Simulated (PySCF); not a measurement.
C2H6BNO (SMILES C=CB(N)O), singlet, geometry from GFN2-xTB; PBE0/6-31G, IEF-PCM(n-hexane) (PySCF).

The PySCF input:
```python
from pyscf import gto, scf, dft, solvent

mol = gto.Mole()
mol.atom = '''
    B     0.20544647    0.40075976    0.18387535
    C    -0.63979262   -0.44908005   -0.82976171
    C    -0.84183554   -1.75547161   -0.72124392
    H    -1.08750887    0.06780248   -1.67292368
    H    -1.42810333   -2.32149225   -1.42991627
    H    -0.41713718   -2.30955832    0.09933080
    O     0.78973301   -0.21734509    1.24427735
    H     1.28924768    0.35885703    1.82145901
    N     0.34293383    1.78579513   -0.02371383
    H     0.86562909    2.39968142    0.57803518
    H    -0.07799153    2.26641576   -0.79754988
'''
mol.basis = '6-31g'
mol.verbose = 4
mol.build()

mf = dft.RKS(mol)
mf.xc = 'pbe0'
mf = mf.PCM()
mf.with_solvent.method = 'IEF-PCM'
mf.with_solvent.eps = 1.8819
mf.with_solvent.vdw_scale = 1.1
mf.kernel()
```

Output, abridged:

```
PySCF version 2.14.0

[INPUT] verbose = 4
[INPUT] num. atoms = 11
[INPUT] num. electrons = 38
[INPUT] charge = 0
[INPUT] spin (= nelec alpha-beta = 2S) = 0
[INPUT] symmetry False subgroup None
[INPUT] Mole.unit = angstrom
[INPUT] Symbol           X                Y                Z      unit          X                Y                Z       unit  Magmom
[INPUT]  1 B      0.205446470000   0.400759760000   0.183875350000 AA    0.388237561559   0.757326188146   0.347474052559 Bohr   0.0
[INPUT]  2 C     -0.639792620000  -0.449080050000  -0.829761710000 AA   -1.209032828318  -0.848638302506  -1.568022380551 Bohr   0.0
[INPUT]  3 C     -0.841835540000  -1.755471610000  -0.721243920000 AA   -1.590838612525  -3.317360562349  -1.362953477808 Bohr   0.0
[INPUT]  4 H     -1.087508870000   0.067802480000  -1.672923680000 AA   -2.055093922335   0.128128117766  -3.161367582500 Bohr   0.0
[INPUT]  5 H     -1.428103330000  -2.321492250000  -1.429916270000 AA   -2.698724171279  -4.386984552800  -2.702150131360 Bohr   0.0
[INPUT]  6 H     -0.417137180000  -2.309558320000   0.099330800000 AA   -0.788275026573  -4.364432693511   0.187708007734 Bohr   0.0
[INPUT]  7 O      0.789733010000  -0.217345090000   1.244277350000 AA    1.492379100428  -0.410722694619   2.351343414500 Bohr   0.0
[INPUT]  8 H      1.289247680000   0.358857030000   1.821459010000 AA    2.436325021931   0.678141504575   3.442058676021 Bohr   0.0
[INPUT]  9 N      0.342933830000   1.785795130000  -0.023713830000 AA    0.648051017548   3.374663710282  -0.044812644064 Bohr   0.0
[INPUT] 10 H      0.865629090000   2.399681420000   0.578035180000 AA    1.635801905556   4.534740670007   1.092328180564 Bohr   0.0
[INPUT] 11 H     -0.077991530000   2.266415760000  -0.797549880000 AA   -0.147382631736   4.282905070798  -1.507150843880 Bohr   0.0

nuclear repulsion = 155.509092290966
number of shells = 37
number of NR pGTOs = 134
number of NR cGTOs = 57
basis = 6-31g
ecp = {}

******** <class 'pyscf.solvent._attach_solvent.PCMRKS'> ********
method = PCMRKS
initial guess = minao
damping factor = 0
level_shift factor = 0
DIIS = <class 'pyscf.scf.diis.CDIIS'>
diis_start_cycle = 1
diis_space = 8
diis_damp = 0
SCF conv_tol = 1e-09
SCF conv_tol_grad = None
SCF max_cycles = 50
direct_scf = True
direct_scf_tol = 1e-13
XC library pyscf.dft.libxc version 7.1.2
    S. Lehtola, C. Steigemann, M. J. T. Oliveira, and M. A. L. Marques,  SoftwareX 7, 1–5 (2018)
XC functionals = pbe0
    C. Adamo and V. Barone,  J. Chem. Phys. 110, 6158 (1999)
    M. Ernzerhof and G. E. Scuseria,  J. Chem. Phys. 110, 5029 (1999)
radial grids:
    Treutler-Ahlrichs [JCP 102, 346 (1995); DOI:10.1063/1.469408] (M4) radial grids

becke partition: Becke, JCP 88, 2547 (1988); DOI:10.1063/1.454033
pruning grids: <function nwchem_prune>
grids dens level: 3
symmetrized grids: False
atomic radii adjust function: <function treutler_atomic_radii_adjust>
small_rho_cutoff = 0
******** <class 'pyscf.solvent.pcm.PCM'> (In testing) ********

WARN: PCM is an experimental feature. It is still in testing.
Features and APIs may be changed in the future.

lebedev_order = 29 (302 grids per sphere)
eps = 1.8819
frozen = False
Set gradient conv threshold to 3.16228e-05
Initial guess from minao.
tot grids = 129120
PCM E_diel = -0.000323318575370042
Solvent Energy = -0.000323318575370042
init E= -234.912821609193
  HOMO = -0.313402452195757  LUMO = -0.0931176949410135  gap/eV = 5.99425
PCM E_diel = -0.0118301066917453
Solvent Energy = -0.0118301066917453
cycle= 1 E= -234.283946240655  delta_E= 0.629  |g|= 0.699  |ddm|= 3.05
  HOMO = -0.166119585004906  LUMO = 0.0599973810727474  gap/eV = 6.15296
PCM E_diel = -0.00386476193440737
Solvent Energy = -0.00386476193440737
cycle= 2 E= -234.220738644781  delta_E= 0.0632  |g|= 0.921  |ddm|= 1.43
  HOMO = -0.248813187104519  LUMO = 0.0189846852508639  gap/eV = 7.28715
PCM E_diel = -0.00680794628983493
Solvent Energy = -0.00680794628983493
cycle= 3 E= -234.385433378842  delta_E= -0.165  |g|= 0.0999  |ddm|= 0.85
  HOMO = -0.263892928170799  LUMO = 0.00708491480649442  gap/eV = 7.37368
PCM E_diel = -0.00688193970417701
Solvent Energy = -0.00688193970417701
cycle= 4 E= -234.387509820607  delta_E= -0.00208  |g|= 0.0274  |ddm|= 0.102
  HOMO = -0.261455166072928  LUMO = 0.00766252807955947  gap/eV = 7.32307
PCM E_diel = -0.00696967838997369
Solvent Energy = -0.00696967838997369
cycle= 5 E= -234.38764893349  delta_E= -0.000139  |g|= 0.0103  |ddm|= 0.0254
  HOMO = -0.261010905115973  LUMO = 0.00885169011596831  gap/eV = 7.34334
PCM E_diel = -0.00691308511884263
Solvent Energy = -0.00691308511884263
cycle= 6 E= -234.38767531869  delta_E= -2.64e-05  |g|= 0.00125  |ddm|= 0.00971
  HOMO = -0.261041227677726  LUMO = 0.00882420486034863  gap/eV = 7.34341
PCM E_diel = -0.0069122956861631
Solvent Energy = -0.0069122956861631
cycle= 7 E= -234.387675698397  delta_E= -3.8e-07  |g|= 0.000507  |ddm|= 0.00173
  HOMO = -0.261047262373102  LUMO = 0.00881976161976317  gap/eV = 7.34346
PCM E_diel = -0.0069127203605204
Solvent Energy = -0.0069127203605204
cycle= 8 E= -234.38767576087  delta_E= -6.25e-08  |g|= 0.000227  |ddm|= 0.000655
  HOMO = -0.261045162734988  LUMO = 0.00882141713666984  gap/eV = 7.34344
PCM E_diel = -0.006912956753872
Solvent Energy = -0.006912956753872
cycle= 9 E= -234.387675774491  delta_E= -1.36e-08  |g|= 1.17e-05  |ddm|= 0.000193
  HOMO = -0.261045473334179  LUMO = 0.00882095036379527  gap/eV = 7.34344
PCM E_diel = -0.00691299211908284
Solvent Energy = -0.00691299211908284
cycle= 10 E= -234.387675774531  delta_E= -4.05e-11  |g|= 1.57e-06  |ddm|= 1.92e-05
  HOMO = -0.261045393963529  LUMO = 0.008821104118234  gap/eV = 7.34344
PCM E_diel = -0.00691298414804777
Solvent Energy = -0.00691298414804777
Extra cycle  E= -234.387675774531  delta_E= -2.27e-13  |g|= 1.92e-06  |ddm|= 2.92e-06
converged SCF energy = -234.387675774531
```
